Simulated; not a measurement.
All-electron atom: the rutherfordium ion Rf8+ in [Rn] 5f10.

All-electron calculation, Dirac Kohn-Sham, PBE, spin-unpolarised, spherical densities, point nucleus; open shells are shared between the two j in proportion to 2j + 1. Program: a radial shooting solver on a logarithmic mesh with Libxc functionals.

Energy parts (hartree):
part                        energy
total                  -38762.1203
kinetic                 52029.9261
electron-nucleus      -103880.9219
Hartree                 13690.5850
exchange-correlation     -601.7094

Orbitals (lengths in bohr, moments of r in powers of bohr):
[
 {"orbital": "1s1/2", "occ.": "2", "eigenvalue (hartree)": "-5803.235", "<r^4>": "9.753e-08", "<r^2>": "0.0001798"},
 {"orbital": "2s1/2", "occ.": "2", "eigenvalue (hartree)": "-1142.334", "<r^4>": "0.00001235", "<r^2>": "0.002595"},
 {"orbital": "2p1/2", "occ.": "2", "eigenvalue (hartree)": "-1104.706", "<r^4>": "6.780e-06", "<r^2>": "0.001734"},
 {"orbital": "2p3/2", "occ.": "4", "eigenvalue (hartree)": "-839.7427", "<r^4>": "0.00001647", "<r^2>": "0.002888"},
 {"orbital": "3s1/2", "occ.": "2", "eigenvalue (hartree)": "-302.7165", "<r^4>": "0.0004408", "<r^2>": "0.01697"},
 {"orbital": "3p1/2", "occ.": "2", "eigenvalue (hartree)": "-285.8542", "<r^4>": "0.0003658", "<r^2>": "0.01505"},
 {"orbital": "3p3/2", "occ.": "4", "eigenvalue (hartree)": "-222.8562", "<r^4>": "0.0006949", "<r^2>": "0.02106"},
 {"orbital": "3d3/2", "occ.": "4", "eigenvalue (hartree)": "-197.9789", "<r^4>": "0.0004256", "<r^2>": "0.01555"},
 {"orbital": "3d5/2", "occ.": "6", "eigenvalue (hartree)": "-186.3179", "<r^4>": "0.0005052", "<r^2>": "0.01710"},
 {"orbital": "4s1/2", "occ.": "2", "eigenvalue (hartree)": "-85.97755", "<r^4>": "0.008460", "<r^2>": "0.07690"},
 {"orbital": "4p1/2", "occ.": "2", "eigenvalue (hartree)": "-78.16572", "<r^4>": "0.008373", "<r^2>": "0.07563"},
 {"orbital": "4p3/2", "occ.": "4", "eigenvalue (hartree)": "-60.75378", "<r^4>": "0.01467", "<r^2>": "0.1007"},
 {"orbital": "4d3/2", "occ.": "4", "eigenvalue (hartree)": "-48.94019", "<r^4>": "0.01436", "<r^2>": "0.09705"},
 {"orbital": "4d5/2", "occ.": "6", "eigenvalue (hartree)": "-45.93745", "<r^4>": "0.01657", "<r^2>": "0.1045"},
 {"orbital": "4f5/2", "occ.": "6", "eigenvalue (hartree)": "-30.38353", "<r^4>": "0.01464", "<r^2>": "0.09244"},
 {"orbital": "4f7/2", "occ.": "8", "eigenvalue (hartree)": "-29.52962", "<r^4>": "0.01565", "<r^2>": "0.09578"},
 {"orbital": "5s1/2", "occ.": "2", "eigenvalue (hartree)": "-23.96804", "<r^4>": "0.1309", "<r^2>": "0.3068"},
 {"orbital": "5p1/2", "occ.": "2", "eigenvalue (hartree)": "-20.67826", "<r^4>": "0.1485", "<r^2>": "0.3243"},
 {"orbital": "5p3/2", "occ.": "4", "eigenvalue (hartree)": "-15.96868", "<r^4>": "0.2598", "<r^2>": "0.4290"},
 {"orbital": "5d3/2", "occ.": "4", "eigenvalue (hartree)": "-11.25779", "<r^4>": "0.3683", "<r^2>": "0.5004"},
 {"orbital": "5d5/2", "occ.": "6", "eigenvalue (hartree)": "-10.55874", "<r^4>": "0.4282", "<r^2>": "0.5394"},
 {"orbital": "6s1/2", "occ.": "2", "eigenvalue (hartree)": "-7.06076", "<r^4>": "2.321", "<r^2>": "1.295"},
 {"orbital": "6p1/2", "occ.": "2", "eigenvalue (hartree)": "-5.94011", "<r^4>": "3.123", "<r^2>": "1.493"},
 {"orbital": "5f5/2", "occ.": "4.28571", "eigenvalue (hartree)": "-5.15773", "<r^4>": "1.122", "<r^2>": "0.8212"},
 {"orbital": "5f7/2", "occ.": "5.71429", "eigenvalue (hartree)": "-5.02687", "<r^4>": "1.215", "<r^2>": "0.8546"},
 {"orbital": "6p3/2", "occ.": "4", "eigenvalue (hartree)": "-4.94232", "<r^4>": "5.503", "<r^2>": "1.989"},
 {"orbital": "6d3/2", "occ.": "0", "eigenvalue (hartree)": "-3.53681", "<r^4>": "11.22", "<r^2>": "2.815"},
 {"orbital": "6d5/2", "occ.": "0", "eigenvalue (hartree)": "-3.41887", "<r^4>": "12.75", "<r^2>": "3.006"},
 {"orbital": "7s1/2", "occ.": "0", "eigenvalue (hartree)": "-3.09066", "<r^4>": "32.11", "<r^2>": "4.903"}
]

The highest occupied level is 6p3/2 at -134.49 eV. Summed over all electrons, <r^2> = 33.53 bohr^2, which gives a Langevin (diamagnetic) susceptibility term of -26.6 x 10^-6 cm^3/mol.

The calculation behind this took 0.29 s of wall time on one thread (processor not recorded).
